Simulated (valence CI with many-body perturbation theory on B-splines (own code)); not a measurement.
# E1 transitions of Fr⁸¹⁺

Calculated by relativistic CI+MBPT: four valence electrons over a frozen Dirac-Fock core [He], radial functions for each j: 11 s, 11 p, 9 d, 7 f, 5 g, 2 h, 1 i, with the one-electron correlation potential Σ1, the two-electron term Σ2, the three-electron term Σ3, Breit, model QED; selected CI, second order for the rest (own B-spline code, finite nucleus).

No measured spectrum was set against this ion. As an estimate, large intervals hold to a few tenths of a per cent, small ones and those within an open d or f shell to about a per cent. Among the levels kept, up to 280 cm⁻¹ of a level comes from second order outside the variational space, and about a tenth of that is noise between levels of different J, which matters for small intervals.

Lines 101 to 150 of 257 in falling wavelength, among levels below 161900 × 10³ cm⁻¹, chosen from the strongest by gf and those to the six lowest levels. Wavelengths and rates use the calculated energies. Electric multipoles are in the length gauge, E1 and E2 with the static RPA response of the core. Weak lines are less certain than strong ones. Lines between different terms over intervals too small for the method are left out, as are lines whose strength nearly cancels. The highest levels of a list are the least certain.

Levels are named by their leading jj configuration (3d3/2^4 stands for four electrons in 3d with j = 3/2), which in mixed levels can hold well under half, so a name can repeat and another be missing. Letters in brackets count levels of one name in rising energy.

| λ vac (nm) | Upper | Lower | A (s⁻¹) | S (a.u.) |
| --- | --- | --- | --- | --- |
| 0.3505 | (2s 2p1/2 2p3/2 3p3/2) J=1 [d] | (2s^2 2p1/2 3p3/2) J=2 | 4.22e+13 | 2.69e-03 |
| 0.3504 | (2p1/2^2 2p3/2 3s) J=2 | (2s 2p1/2^2 3s) J=1 | 4.69e+13 | 4.98e-03 |
| 0.3498 | (2s 2p1/2^2 2p3/2) J=1 | (2s^2 2p1/2^2) J=0 | 6.56e+13 | 4.16e-03 |
| 0.3497 | (2s 2p1/2 2p3/2^2) J=1 [a] | (2s^2 2p1/2 2p3/2) J=2 | 1.04e+13 | 6.57e-04 |
| 0.3491 | (2s 2p1/2 2p3/2^2) J=2 [b] | (2s^2 2p1/2 2p3/2) J=2 | 9.13e+13 | 9.59e-03 |
| 0.3485 | (2s 2p1/2 2p3/2^2) J=1 [b] | (2s^2 2p1/2 2p3/2) J=2 | 5.18e+13 | 3.25e-03 |
| 0.3480 | (2s 2p1/2 2p3/2^2) J=1 [a] | (2s^2 2p1/2 2p3/2) J=1 | 8.98e+13 | 5.60e-03 |
| 0.3479 | (2p1/2^2 2p3/2^2) J=0 | (2s 2p1/2^2 2p3/2) J=1 | 1.02e+14 | 2.12e-03 |
| 0.3474 | (2s 2p1/2 2p3/2^2) J=2 [b] | (2s^2 2p1/2 2p3/2) J=1 | 7.25e+12 | 7.51e-04 |
| 0.3468 | (2s 2p1/2 2p3/2^2) J=1 [b] | (2s^2 2p1/2 2p3/2) J=1 | 2.49e+12 | 1.54e-04 |
| 0.3458 | (2s 2p3/2^3) J=1 | (2s^2 2p3/2^2) J=2 | 8.73e+13 | 5.35e-03 |
| 0.3452 | (2p1/2^2 2p3/2^2) J=2 | (2s 2p1/2^2 2p3/2) J=2 | 4.96e+13 | 5.04e-03 |
| 0.3424 | (2p1/2 2p3/2^3) J=2 | (2s 2p1/2 2p3/2^2) J=3 | 2.50e+13 | 2.48e-03 |
| 0.3396 | (2p1/2 2p3/2^3) J=1 | (2s 2p1/2 2p3/2^2) J=2 [a] | 3.08e+13 | 1.79e-03 |
| 0.1031 | (2s^2 2p1/2 3p1/2) J=0 | (2s 2p1/2^2 2p3/2) J=1 | 7.00e+12 | 3.78e-06 |
| 0.1015 | (2s 2p1/2^2 3s) J=1 | (2s 2p1/2^2 2p3/2) J=1 | 8.51e+13 | 1.32e-04 |
| 0.1014 | (2s 2p1/2 2p3/2 3s) J=2 [b] | (2s 2p1/2 2p3/2^2) J=1 [b] | 1.85e+14 | 4.75e-04 |
| 0.1011 | (2s 2p1/2^2 3s) J=0 | (2s 2p1/2^2 2p3/2) J=1 | 5.11e+14 | 2.60e-04 |
| 0.1010 | (2p1/2^2 2p3/2 3s) J=2 | (2p1/2^2 2p3/2^2) J=2 | 2.71e+14 | 6.90e-04 |
| 0.1009 | (2p1/2^2 2p3/2 3s) J=1 | (2p1/2^2 2p3/2^2) J=2 | 4.48e+14 | 6.81e-04 |
| 0.1007 | (2s 2p1/2 2p3/2 3s) J=1 [b] | (2s 2p1/2 2p3/2^2) J=2 [b] | 3.86e+14 | 5.84e-04 |
| 0.1006 | (2s 2p1/2 2p3/2 3s) J=2 [c] | (2s 2p1/2 2p3/2^2) J=2 [b] | 2.04e+14 | 5.14e-04 |
| 0.1006 | (2s 2p1/2 2p3/2 3s) J=3 | (2s 2p1/2 2p3/2^2) J=3 | 2.44e+14 | 8.58e-04 |
| 0.1006 | (2s 2p1/2^2 3s) J=1 | (2s 2p1/2^2 2p3/2) J=2 | 4.56e+14 | 6.86e-04 |
| 0.1006 | (2s 2p1/2 2p3/2 3s) J=2 [a] | (2s 2p1/2 2p3/2^2) J=2 [a] | 2.42e+14 | 6.08e-04 |
| 0.1004 | (2s^2 2p1/2 3s) J=1 | (2s^2 2p1/2 2p3/2) J=2 | 4.48e+14 | 6.72e-04 |
| 0.1003 | (2s^2 2p1/2 3s) J=0 | (2s^2 2p1/2 2p3/2) J=1 | 5.42e+14 | 2.70e-04 |
| 0.1003 | (2s 2p1/2 2p3/2 3s) J=2 [b] | (2s 2p1/2 2p3/2^2) J=3 | 3.74e+14 | 9.32e-04 |
| 0.1003 | (2s^2 2p1/2 3s) J=1 | (2s^2 2p1/2 2p3/2) J=1 | 8.85e+13 | 1.32e-04 |
| 0.1003 | (2s 2p1/2 2p3/2 3s) J=1 [a] | (2s 2p1/2 2p3/2^2) J=2 [a] | 4.09e+14 | 6.10e-04 |
| 0.1002 | (2s^2 2p3/2 3s) J=2 | (2s^2 2p3/2^2) J=2 | 2.75e+14 | 6.83e-04 |
| 0.1001 | (2s^2 2p3/2 3s) J=1 | (2s^2 2p3/2^2) J=2 | 4.55e+14 | 6.76e-04 |
| 0.09643 | (2s 2p1/2 2p3/2 3p1/2) J=2 [b] | (2s^2 2p3/2^2) J=2 | 9.75e+11 | 2.16e-06 |
| 0.09293 | (2s 2p1/2^2 3d3/2) J=1 | (2s 2p1/2^2 2p3/2) J=1 | 3.96e+14 | 4.71e-04 |
| 0.09289 | (2s 2p1/2^2 3d3/2) J=2 | (2s 2p1/2^2 2p3/2) J=1 | 2.60e+13 | 5.14e-05 |
| 0.09238 | (2s 2p1/2 2p3/2 3d3/2) J=2 [c] | (2s 2p1/2 2p3/2^2) J=2 [b] | 2.22e+14 | 4.32e-04 |
| 0.09217 | (2s 2p1/2^2 3d3/2) J=1 | (2s 2p1/2^2 2p3/2) J=2 | 8.62e+13 | 9.99e-05 |
| 0.09215 | (2s 2p1/2 2p3/2 3d3/2) J=2 [a] | (2s 2p1/2 2p3/2^2) J=2 [a] | 2.82e+14 | 5.45e-04 |
| 0.09213 | (2s 2p1/2^2 3d3/2) J=2 | (2s 2p1/2^2 2p3/2) J=2 | 5.07e+14 | 9.78e-04 |
| 0.09212 | (2s^2 2p1/2 3d3/2) J=2 | (2s^2 2p1/2 2p3/2) J=2 | 4.66e+14 | 8.99e-04 |
| 0.09212 | (2s 2p1/2 2p3/2 3d3/2) J=1 [a] | (2s 2p1/2 2p3/2^2) J=2 [a] | 3.89e+14 | 4.50e-04 |
| 0.09203 | (2s 2p1/2 2p3/2 3d3/2) J=2 [b] | (2s 2p1/2 2p3/2^2) J=3 | 3.92e+14 | 7.54e-04 |
| 0.09200 | (2s^2 2p1/2 3d3/2) J=2 | (2s^2 2p1/2 2p3/2) J=1 | 5.18e+13 | 9.96e-05 |
| 0.09192 | (2s^2 2p1/2 3d3/2) J=1 | (2s^2 2p1/2 2p3/2) J=2 | 8.26e+13 | 9.50e-05 |
| 0.09181 | (2s^2 2p3/2 3d3/2) J=2 | (2s^2 2p3/2^2) J=2 | 3.26e+14 | 6.23e-04 |
| 0.09180 | (2s^2 2p1/2 3d3/2) J=1 | (2s^2 2p1/2 2p3/2) J=1 | 4.38e+14 | 5.02e-04 |
| 0.09175 | (2s^2 2p3/2 3d3/2) J=3 | (2s^2 2p3/2^2) J=2 | 1.05e+14 | 2.81e-04 |
| 0.09171 | (2s^2 2p3/2 3d3/2) J=1 | (2s^2 2p3/2^2) J=2 | 5.59e+14 | 6.39e-04 |
| 0.09121 | (2s 2p1/2^2 3d5/2) J=2 | (2s 2p1/2^2 2p3/2) J=1 | 2.67e+15 | 4.99e-03 |
| 0.09075 | (2s 2p1/2 2p3/2 3p3/2) J=3 [a] | (2s^2 2p3/2^2) J=2 | 8.39e+12 | 2.17e-05 |

The calculation behind this took 3.3 min of wall time on one thread of Arm Neoverse V2. The host was shared, so the time is rough.
